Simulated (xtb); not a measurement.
xtb input (GFN2-xTB):

```bash
xtb mol.xyz --gfn 2 --ohess tight --chrg 0 --uhf 1
```
mol.xyz:
```
8

H      3.16741732    -0.45990025    -0.11898886
C      2.10216725    -0.41498069     0.04255453
C      1.09585283     0.25482942    -0.48721511
C     -0.29467932     0.01158570     0.02551558
F     -1.13461676    -0.29657141    -1.02063765
F     -0.87710375     1.19156634     0.46580079
F     -0.40287430    -0.88674712     0.99547298
H      1.19912270     1.03547019    -1.22854200
```

End of the output:

```
       1     43.41    -1.51963 ( 36.24%)    -1.09759 ( 63.76%)    -1.25054
       2    225.31    -0.57125 ( 99.76%)    -0.61041 (  0.24%)    -0.57135
   ------------------------------------------------------------------------

   temp. (K)  partition function   enthalpy   heat capacity  entropy
                                   cal/mol     cal/K/mol   cal/K/mol   J/K/mol
 298.15  VIB   18.7                 2066.442     14.318     11.853
         ROT  0.123E+06              888.752      2.981     26.264
         INT  0.230E+07             2955.195     17.298     38.117
         TR   0.896E+27             1481.254      4.968     39.549
         TOT                        4436.4486    22.2666    77.6654   324.9521

       T/K    H(0)-H(T)+PV         H(T)/Eh          T*S/Eh         G(T)/Eh
   ------------------------------------------------------------------------
    298.15    0.706993E-02    0.472381E-01    0.369013E-01    0.103367E-01
   ------------------------------------------------------------------------

         :::::::::::::::::::::::::::::::::::::::::::::::::::::
         ::                  THERMODYNAMIC                  ::
         :::::::::::::::::::::::::::::::::::::::::::::::::::::
         :: total free energy         -21.499442276472 Eh   ::
         ::.................................................::
Note: The following floating-point exceptions are signalling: IEEE_DENORMAL
normal termination of xtb
         :: total energy              -21.509778991838 Eh   ::
         :: zero point energy           0.040168131176 Eh   ::
         :: G(RRHO) w/o ZPVE           -0.029831415809 Eh   ::
         :: G(RRHO) contrib.            0.010336715366 Eh   ::
         :::::::::::::::::::::::::::::::::::::::::::::::::::::

optimized geometry written to: xtbopt.xyz

           -------------------------------------------------
          | TOTAL ENERGY              -21.509778991838 Eh   |
          | TOTAL ENTHALPY            -21.462540929871 Eh   |
          | TOTAL FREE ENERGY         -21.499442276472 Eh   |
          | GRADIENT NORM               0.000191831007 Eh/α |
          | HOMO-LUMO GAP               3.143918027285 eV   |
           -------------------------------------------------

------------------------------------------------------------------------
------------------------------------------------------------------------
 total:
 SCF:
 ANC optimizer:
 analytical hessian:
```
